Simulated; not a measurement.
Start from `[CH3][V]([NH2])(=[O])[OH]` and change one atom or group to get `C[O][V]([CH3])([NH2])=[O]`.

PBE0-D4/def2-TZVP geometries, multiplicity 1. Each molecule was computed in one conformer, which needn't be the lowest.

Scalar relativity is left out up to krypton.

| property | `[CH3][V]([NH2])(=[O])[OH]` |
| --- | --- |
| HOMO–LUMO gap (PBE/def2-TZVPP) / eV | 3.63 |
| LUMO energy (ωB97M-V/def2-TZVPP) / eV | 0.40 |
| HOMO energy (ωB97M-V/def2-TZVPP) / eV | -10.41 |
| LUMO energy (PBE0/def2-TZVPP) / eV | -1.91 |
| ideal-gas entropy at 298 K and 1 bar (rigid rotor, harmonic PBE0-D4/def2-TZVP) / J/(mol·K) | 353 |
| LUMO energy (PBE/def2-TZVPP) / eV | -2.96 |

Problem. What does the change do to each property? (Best estimate.)

Solution. The calculation gave: 
```json
{"property": "HOMO–LUMO gap (PBE/def2-TZVPP) / eV", "`C[O][V]([CH3])([NH2])=[O]`": "3.63", "shift": "0.00"}
{"property": "LUMO energy (ωB97M-V/def2-TZVPP) / eV", "`C[O][V]([CH3])([NH2])=[O]`": "0.40", "shift": "0.00"}
{"property": "HOMO energy (ωB97M-V/def2-TZVPP) / eV", "`C[O][V]([CH3])([NH2])=[O]`": "-10.38", "shift": "0.03"}
{"property": "LUMO energy (PBE0/def2-TZVPP) / eV", "`C[O][V]([CH3])([NH2])=[O]`": "-1.88", "shift": "0.03"}
{"property": "ideal-gas entropy at 298 K and 1 bar (rigid rotor, harmonic PBE0-D4/def2-TZVP) / J/(mol·K)", "`C[O][V]([CH3])([NH2])=[O]`": "402", "shift": "49"}
{"property": "LUMO energy (PBE/def2-TZVPP) / eV", "`C[O][V]([CH3])([NH2])=[O]`": "-2.90", "shift": "0.06"}
```

The zero-point energy changes by 73.7 kJ/mol with +9 modes.

Positive LUMOs are unbound, so they and the gaps depend on the basis.

Wall-clock times of runs on species here (11 to 14 atoms): PBE0-D4/def2-TZVPP single point (2 runs), 4.9 to 8.5 s each on 2 to 4 threads, plus one NVIDIA H100 GPU for one of the runs; PBE0-D4/def2-TZVP vibrational analysis (2 runs), 3.3 to 3.5 min each on 2 to 4 threads, plus one NVIDIA H100 GPU for one of the runs. The processor was Arm Neoverse V1 (where recorded). Some hosts and some GPUs were shared, so the times are rough. The program was a development build.
